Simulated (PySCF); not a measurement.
**RaCl2 at several levels of theory**

Computed with PySCF 2.14.0 (density fitting, no spin-orbit coupling) at the geometry relaxed with PBE0:

```xyz
3
RaCl2 (singlet)
Ra    0.0000    0.0000   -0.3197
Cl    2.5253    0.0000    0.9422
Cl   -2.5253    0.0000    0.9422
```

```
level                               basis    state  HOMO (eV)  gap (eV)  charge on Ra1 (e)  dipole about the centre of mass (D)  largest force component (eV/Å)
 PBE0   Ra CRENBL with ECP78, Cl def2-SVP  singlet      -7.14      5.02               1.05                                 7.54                            0.04
   HF                            the same  singlet     -10.16      9.59               1.25                                 8.27                            0.45
 PBE0  Ra CRENBL with ECP78, Cl def2-TZVP  singlet      -7.36      5.25               1.34                                 7.82                            0.18
```

Charges are Mulliken's, which hang on the basis. The relaxation used the grid (50, 194), these runs (75, 302) or, all-electron (x2c bases, spin-free X2C Hamiltonian), (99, 590).

Task: What does TPSSh with Ra CRENBL with ECP78, Cl def2-SVP give here?

Result: state singlet, HOMO (eV) -6.47, gap (eV) 4.17, charge on Ra1 (e) 1.05, dipole about the centre of mass (D) 7.50, largest force component (eV/Å) 0.13. Time: 2.1 s on 2 threads of Arm Neoverse V2, with other jobs on the host, from an already converged density.

In the first row's basis the gap widens with exact exchange: 4.2 to 5.0 eV for TPSSh, PBE0 (a fixed share); 9.6 eV for Hartree–Fock (rising or full at long range).
